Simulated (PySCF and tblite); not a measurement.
The numbers below are computed, except where a source is named.
Stationary points of C$_{6}$H$_{6}$Cl$_{2}$ at GFN2-xTB, in Å:

Structure A

```
 1 Cl    2.785   -1.007    0.853
 2 C     1.740   -0.074   -0.245
 3 Cl    1.402   -1.043   -1.698
 4 C     0.444    0.320    0.446
 5 C    -0.453    1.138   -0.443
 6 C    -1.645    0.542   -0.540
 7 C    -1.635   -0.687    0.234
 8 C    -0.437   -0.843    0.805
 9 H     2.313    0.799   -0.567
10 H     0.707    0.886    1.347
11 H    -0.131    2.054   -0.901
12 H    -2.494    0.890   -1.099
13 H    -2.476   -1.351    0.311
14 H    -0.100   -1.648    1.430
```

Structure B

```
 1 Cl    2.831    1.090   -0.193
 2 C     1.675   -0.257   -0.325
 3 Cl    2.475   -1.750    0.222
 4 C     0.425    0.019    0.494
 5 C    -0.322    1.235    0.019
 6 C    -1.574    0.892   -0.300
 7 C    -1.752   -0.533   -0.093
 8 C    -0.609   -1.064    0.354
 9 H     1.440   -0.382   -1.384
10 H     0.711    0.137    1.545
11 H     0.129    2.208   -0.026
12 H    -2.349    1.546   -0.657
13 H    -2.673   -1.055   -0.278
14 H    -0.407   -2.088    0.600
```

Structure C

```
 1 Cl    3.162    0.240    0.718
 2 C     1.746   -0.141   -0.299
 3 Cl    1.885   -1.830   -0.842
 4 C     0.432    0.142    0.436
 5 C    -0.402    1.199   -0.236
 6 C    -1.648    0.747   -0.406
 7 C    -1.736   -0.615    0.090
 8 C    -0.544   -0.997    0.556
 9 H     1.836    0.473   -1.197
10 H     0.669    0.479    1.452
11 H    -0.007    2.163   -0.497
12 H    -2.474    1.281   -0.840
13 H    -2.636   -1.201    0.070
14 H    -0.281   -1.940    0.996
```

Geometries: GFN2-xTB; energies: PBE0/pcSseg-1 + D3(BJ); zero-point and thermal terms from GFN2-xTB harmonic modes (soft modes blended into free rotors).

**Question.** Which structure is a saddle point, and along which motion?

**Answer.** C: one imaginary mode (57i cm⁻¹ at GFN2-xTB, mostly on Cl3, Cl1, C5), along the rotation about the C2–C4 bond (torsion Cl1–C2–C4–C5 from 62° to 179°, rising).

**Question.** Give their symmetry and energies above the lowest.

**Answer.** A C1, 1.1 kcal/mol; B Cs, 0.0 kcal/mol; C C1, 7.2 kcal/mol.

The calculation behind this (14 atoms in its input) needed 85 s (wall time) on one thread of Arm Neoverse V2, with a peak memory of 0.84 GiB. The host was shared, so the time is rough.
